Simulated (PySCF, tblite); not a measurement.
Isomers of C8H10Si. Calculated harmonic vibrations of the isolated species, GFN2-xTB (tblite), most abundant isotopes, no scaling. The method is semi-empirical: single wavenumbers can be off by several per cent or more. Modes of hydrogen on silicon can be 10 to 20 % off. One conformer each.

Electronic energies: PBE0/pcSseg-1 single points on the GFN2-xTB geometries (PySCF, gas phase).

```tsv
SMILES	electronic energy, lowest = 0 (kcal/mol)
C#C[Si@@H]1CC(=C)[C@H]1C=C	60.2
CC#CC#C/C=C\C[SiH3]	69.6
C=C(C#CC)C#C[SiH2]C	63.6
C#C[Si@]1(CC=C)C=CC1	53.2
c1ccc([SiH]2CC2)cc1	0.0
C#C[Si@H]1CC=CC(=C)C1	31.9
C=CC1=C[SiH2]C=C1C=C	36.9
C#C[C@H](C)C1=C[SiH2]C=C1	50.8
```

Question: How do GFN2-xTB zero-point energies change the relative energies?

Answer: 
```tsv
SMILES	ZPE (kcal/mol)	of it from modes above 1550 cm⁻¹	electronic (kcal/mol)	with ZPE, lowest = 0 (kcal/mol)	lowest mode (cm⁻¹)	rings
c1ccc([SiH]2CC2)cc1	93.7	47.4	0.0	0.0	39	2
C#C[Si@H]1CC=CC(=C)C1	91.6	50.4	31.9	29.8	58	1
C=CC1=C[SiH2]C=C1C=C	90.0	48.8	36.9	33.2	92	1
C#C[C@H](C)C1=C[SiH2]C=C1	90.1	49.5	50.8	47.2	44	1
C#C[Si@]1(CC=C)C=CC1	92.1	51.8	53.2	51.5	29	1
C#C[Si@@H]1CC(=C)[C@H]1C=C	90.4	50.9	60.2	56.9	33	1
C=C(C#CC)C#C[SiH2]C	87.9	50.1	63.6	57.8	18i	0
CC#CC#C/C=C\C[SiH3]	87.0	48.7	69.6	62.9	24	0
```

The zero-point energies span 6.7 kcal/mol, from `CC#CC#C/C=C\C[SiH3]` to `c1ccc([SiH]2CC2)cc1`. Slightly imaginary modes are left out of the zero-point energy: `C=C(C#CC)C#C[SiH2]C` 17.7i, 0.7i cm⁻¹. The order is unchanged.

Question: And how do the electronic energies of GFN2-xTB itself compare?

Answer: `c1ccc([SiH]2CC2)cc1` 0.0; `C#C[Si@H]1CC=CC(=C)C1` 30.6; `C=CC1=C[SiH2]C=C1C=C` 23.9; `C#C[C@H](C)C1=C[SiH2]C=C1` 29.9; `C#C[Si@]1(CC=C)C=CC1` 66.4; `C#C[Si@@H]1CC(=C)[C@H]1C=C` 52.1; `C=C(C#CC)C#C[SiH2]C` 44.9; `CC#CC#C/C=C\C[SiH3]` 37.8 kcal/mol, lowest = 0. Against the energies above, taken from the same isomer `c1ccc([SiH]2CC2)cc1`, the largest difference is 31.8 kcal/mol.

Question: What do entropy and thermal enthalpy add at 298.15 K and 1 bar (rigid rotor, harmonic oscillator, one conformer each)?

Answer: 
| SMILES | point group | symmetry number | S (cal/(mol K)) | H − H(0) (kcal/mol) | ZPE + H − H(0) − TS (kcal/mol) |
| --- | --- | --- | --- | --- | --- |
| c1ccc([SiH]2CC2)cc1 | Cs | 1 | 94.2 | 6.29 | 71.9 |
| C#C[Si@H]1CC=CC(=C)C1 | C1 | 1 | 99.0 | 7.04 | 69.1 |
| C=CC1=C[SiH2]C=C1C=C | C2 | 2 | 95.1 | 6.92 | 68.6 |
| C#C[C@H](C)C1=C[SiH2]C=C1 | C1 | 1 | 99.0 | 7.14 | 67.8 |
| C#C[Si@]1(CC=C)C=CC1 | C1 | 1 | 106.0 | 7.64 | 68.1 |
| C#C[Si@@H]1CC(=C)[C@H]1C=C | C1 | 1 | 103.8 | 7.51 | 67.0 |

Not tabulated: `C=C(C#CC)C#C[SiH2]C` (lowest mode only 18i cm⁻¹); `CC#CC#C/C=C\C[SiH3]` (lowest mode only 24 cm⁻¹).

Wall time of the runs with 19 atoms in the input, where recorded: PBE0/pcSseg-1 NMR shielding in PySCF (8 runs), 31 to 85 s each. They ran on one thread of Arm Neoverse N1 or Arm Neoverse V2 (where recorded). The times give a sense of scale. Some hosts were shared with other jobs, which can slow a run.
